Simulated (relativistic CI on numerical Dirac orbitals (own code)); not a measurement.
Computed by Dirac-Coulomb-Breit CI, orbitals from a KLI potential per configuration, model QED (radiative potential, 1s self-energy scaled to tabulated hydrogen-like ionisation energies up to Z = 110 and extrapolated), unscaled Slater integrals (own radial code, finite nucleus).

The strongest absorption lines from the ground level of an ion, among the configurations computed and to levels below about 467 eV (vacuum wavelength in nm, gf): 3.4220 (4.7), 3.4230 (2.3), 3.4439 (2.9), 4.2441 (12), 4.2519 (25), 4.2672 (17), 5.2466 (1.7), 5.2514 (1.9).

**Question.** Which ion is it?
A. Fl37+
B. Fl35+
C. Rg34+
D. Hs31+

**Answer.** A. Fl37+ has 77 electrons and the ground level 5s2.5p6.5d9 2D_5/2; the strongest line goes to 5s2.5p6.5d8.5f 2F°_7/2. The pattern of lines fixes the number of electrons, and along that sequence the line energies rise steadily with the charge (about as its square where n changes within one kind of shell, about linearly where n is kept but much faster in heavy ions where fine structure, which grows about as Z⁴, sets the gap, and irregularly where shells cross), which fixes Z. Configurations outside the model, such as inner-shell arrays, can give stronger lines. At this charge energies of transitions that change n are usually good to better than 1 %, and those within a shell (Δn = 0) to a few per cent.

LS names give the leading component of a level, which can be under half, so a name can repeat, a term be missing and a line seem to break the LS rules.

The run behind this took 5.2 s of wall time on one thread of AMD EPYC 7R43 (Zen 3). The host was shared with other jobs, which can slow a run.
